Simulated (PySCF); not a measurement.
Job file and geometry (Å, from GFN2-xTB) of an NMR shielding run on SMILES O=C(C)/C=[CH]/[Ge@H]([CH3])[CH2]F, C$_{6}$H$_{11}$FGeO, PySCF 2.14.0, density-fitted response routines, GIAO PBE0/pcSseg-1 NMR shielding, non-relativistic, gas phase; density fitting, a coarse starting grid and PySCF grid level 2 are the driver's defaults:

```
$ OMP_NUM_THREADS=1 python probes_run.py task.json out

{"job": {"kind": "nmr", "xc": "PBE0", "basis": "pcSseg-1"}, "charge": 0, "multiplicity": 1}
C      3.893997    -0.153543    -0.277761
C      2.610293     0.483836    -0.746268
O      2.578017     1.393990    -1.542217
C      1.386798    -0.101087    -0.150615
C      0.171096     0.338948    -0.469799
Ge    -1.509282    -0.366251     0.242787
C     -2.688602    -1.033742    -1.191856
C     -2.466226     1.098165     1.216769
F     -3.604411     0.558248     1.779648
H      3.965117    -0.079063     0.805720
H      3.890980    -1.209224    -0.543733
H      4.749039     0.336013    -0.735923
H      1.522705    -0.908654     0.555862
H      0.117846     1.146893    -1.191386
H     -1.188962    -1.451502     1.245934
H     -3.649364    -1.329172    -0.779359
H     -2.248447    -1.890000    -1.694967
H     -2.857523    -0.252653    -1.929395
H     -2.794769     1.900102     0.551310
H     -1.883451     1.529376     2.032819
```

Q: What does the program print?

A: 
```
coarse grid: 76168 points
cycle   1  E = -2486.1074098404  dE =  2.733e-01  |g| = 1.241e+00  |ddm| = 4.044e+00
cycle   2  E = -2485.6540307408  dE =  4.534e-01  |g| = 1.948e+00  |ddm| = 3.167e+00
cycle   3  E = -2486.2798018675  dE = -6.258e-01  |g| = 4.360e-01  |ddm| = 2.696e+00
cycle   4  E = -2486.3139479031  dE = -3.415e-02  |g| = 9.536e-02  |ddm| = 4.183e-01
cycle   5  E = -2486.3151378214  dE = -1.190e-03  |g| = 2.810e-02  |ddm| = 8.347e-02
cycle   6  E = -2486.3152729199  dE = -1.351e-04  |g| = 8.940e-03  |ddm| = 2.229e-02
cycle   7  E = -2486.3152866459  dE = -1.373e-05  |g| = 2.969e-03  |ddm| = 7.936e-03
cycle   8  E = -2486.3152885815  dE = -1.936e-06  |g| = 9.312e-04  |ddm| = 3.398e-03
final grid: 162192 points
cycle   9  E = -2486.3152783541  dE =  3.948e-07  |g| = 1.750e-03  |ddm| = 3.561e-03
cycle  10  E = -2486.3152764530  dE =  1.901e-06  |g| = 3.472e-03  |ddm| = 4.108e-03
cycle  11  E = -2486.3152790024  dE = -2.549e-06  |g| = 2.438e-04  |ddm| = 2.874e-03
cycle  12  E = -2486.3152790124  dE = -1.005e-08  |g| = 3.249e-05  |ddm| = 1.986e-04
cycle  13  E = -2486.3152790126  dE = -2.142e-10  |g| = 1.135e-05  |ddm| = 4.186e-05
converged SCF energy = -2486.3152790126

GIAO shielding tensors (ppm)
atom      isotropic    diamagn.    paramagn.     s11        s22        s33       span
  0 C      153.247     252.305     -99.058    134.525    136.171    189.045     54.519
  1 C       -9.745     247.338    -257.083   -101.079    -30.945    102.789    203.868
  2 O     -304.510     402.529    -707.039   -889.094   -397.956    373.521   1262.614
  3 C       39.053     260.944    -221.891    -76.805     61.192    132.771    209.576
  4 C       33.691     263.867    -230.176    -78.408     -2.995    182.474    260.882
  5 Ge    1404.524    2756.793   -1352.269   1351.139   1413.705   1448.728     97.589
  6 C      191.618     251.183     -59.565    187.812    191.216    195.826      8.014
  7 C      104.946     249.004    -144.058     53.548     84.596    176.692    123.144
  8 F      467.924     469.573      -1.649    412.168    484.585    507.019     94.851
  9 H       29.401      29.434      -0.033     26.292     29.248     32.663      6.371
 10 H       29.399      29.050       0.349     26.377     29.118     32.703      6.326
 11 H       29.628      26.185       3.443     26.186     28.029     34.669      8.483
 12 H       24.830      37.296     -12.466     19.371     23.044     32.077     12.706
 13 H       24.003      35.636     -11.633     20.547     22.330     29.132      8.585
 14 H       27.173      31.062      -3.890     21.140     22.396     37.982     16.842
 15 H       30.936      28.071       2.865     25.457     28.278     39.072     13.615
 16 H       31.299      30.708       0.591     25.977     28.415     39.505     13.528
 17 H       31.178      30.554       0.625     26.146     28.122     39.267     13.121
 18 H       26.532      30.205      -3.672     21.389     27.655     30.553      9.163
 19 H       26.569      31.014      -4.445     21.529     27.972     30.206      8.677
```

Relativistic effects, spin–orbit coupling among them, are left out; they matter for Ge and for the light atoms bonded to it.

Size and cost of the density-fitted run: 232 basis functions, 100 s wall time on 1 thread of an Arm Neoverse N1, shared host; peak memory 1.1 GiB.
